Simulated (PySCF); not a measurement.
## `InChI=1S/C5H6ClFO/c1-3-4(6)2-8-5(3)7/h4-5H,1-2H2/t4-,5-/m0/s1`

Molfile (atoms numbered from 1):
```
C5H6ClFO
     RDKit          3D

 14 14  0  0  0  0  0  0  0  0999 V2000
    1.9746   -0.1283    0.4098 C   0  0  0  0  0  0  0  0  0  0  0  0
    0.6956   -0.0925    0.0871 C   0  0  0  0  0  0  0  0  0  0  0  0
   -0.2773    1.0282    0.3028 C   0  0  1  0  0  0  0  0  0  0  0  0
    0.1179    2.3888   -0.8046 Cl  0  0  0  0  0  0  0  0  0  0  0  0
   -1.6157    0.3866   -0.0693 C   0  0  0  0  0  0  0  0  0  0  0  0
   -1.2966   -0.6787   -0.9543 O   0  0  0  0  0  0  0  0  0  0  0  0
   -0.0902   -1.2041   -0.5742 C   0  0  2  0  0  0  0  0  0  0  0  0
   -0.2835   -2.2199    0.3647 F   0  0  0  0  0  0  0  0  0  0  0  0
    2.4533    0.7048    0.8947 H   0  0  0  0  0  0  0  0  0  0  0  0
    2.5810   -0.9914    0.1989 H   0  0  0  0  0  0  0  0  0  0  0  0
   -0.2581    1.4428    1.3096 H   0  0  0  0  0  0  0  0  0  0  0  0
   -2.1015   -0.0069    0.8332 H   0  0  0  0  0  0  0  0  0  0  0  0
   -2.2968    1.0566   -0.5924 H   0  0  0  0  0  0  0  0  0  0  0  0
    0.3966   -1.6867   -1.4283 H   0  0  0  0  0  0  0  0  0  0  0  0
  1  2  2  0
  2  3  1  0
  3  4  1  0
  3  5  1  0
  5  6  1  0
  6  7  1  0
  7  8  1  0
  7  2  1  0
  1  9  1  0
  1 10  1  0
  3 11  1  1
  5 12  1  0
  5 13  1  0
  7 14  1  6
M  END
```

Method used: TDDFT CAM-B3LYP/def2-SVPD circular dichroism and optical rotation, one conformer, gas phase (PySCF 2.14.0). Geometry: GFN2-xTB.

Stereocentres: C3 R, C7 R.

Q: Give the optical rotatory dispersion at 633, 589.3, 546, 436, 405, 365, 355 nm.

A: [α] in deg dm⁻¹ (g/mL)⁻¹:
```tsv
λ (nm)	origin-invariant length gauge	modified velocity gauge	length gauge (centre of mass)	isotropic polarisability (au)
633	+287.7	+286.5	+288.9	76.6
589.3	+339.2	+337.8	+340.7	76.9
546	+406.1	+404.4	+407.8	77.2
436	+714.5	+711.3	+717.5	78.7
405	+873.6	+869.5	+877.1	79.4
365	+1182.6	+1177.0	+1187.4	80.6
355	+1288.5	+1282.4	+1293.6	81.0
```

Q: And for the mirror image at 589.3 nm?

A: -339.2 deg dm⁻¹ (g/mL)⁻¹ (origin-invariant length gauge): the same size and the opposite sign.

Q: What is the molar rotation [Φ] = [α]·M/100 of the geometry above at 589.3 nm?

A: With M = 136.55 g/mol, +463.2 deg cm² dmol⁻¹ (origin-invariant length gauge).

The first excitation lies at 6.18 eV (200 nm) with R = +37.5 × 10⁻⁴⁰ esu² cm² (velocity form).

A run of the PySCF calculation behind this (14 atoms in its input) took 91 s of wall time on one thread of Arm Neoverse V1, with a peak memory of 1 GiB. The host was shared, so the time is rough.
